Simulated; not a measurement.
Values are calculated unless marked as measured or tabulated.
Coulomb parameter of the 5f shell of the plutonium ion Pu2+ in the model configuration [Rn] 5f5 6d1, as a second difference U = [E(n + 0.25) + E(n - 0.25) - 2 E(n)] / (0.25)^2 with all orbitals relaxed. "Bare": the charge of the atom changes with n. "Screened": the 6d shell takes up the change at fixed total charge, which measures U(5f,5f) + U(6d,6d) - 2 U(5f,6d). Level of theory: Dirac Kohn-Sham, PBE, spin-unpolarised, spherical densities, point nucleus; open shells are shared between the two j in proportion to 2j + 1 (a radial shooting solver on a logarithmic mesh with Libxc functionals).

case,configuration,E - E(n) (eV)
start,[Rn] 5f5 6d1,0.000
bare +0.25,[Rn] 5f5.25 6d1,-4.216
bare -0.25,[Rn] 5f4.75 6d1,5.005
screened +0.25,[Rn] 5f5.25 6d0.75,-0.937
screened -0.25,[Rn] 5f4.75 6d1.25,1.078

U(bare) = 12.619 eV, U(screened by 6d) = 2.259 eV.

Cost: 5 timed runs behind this took 0.18 to 0.19 s of wall time each (median 0.18 s), on one thread (processor not recorded).
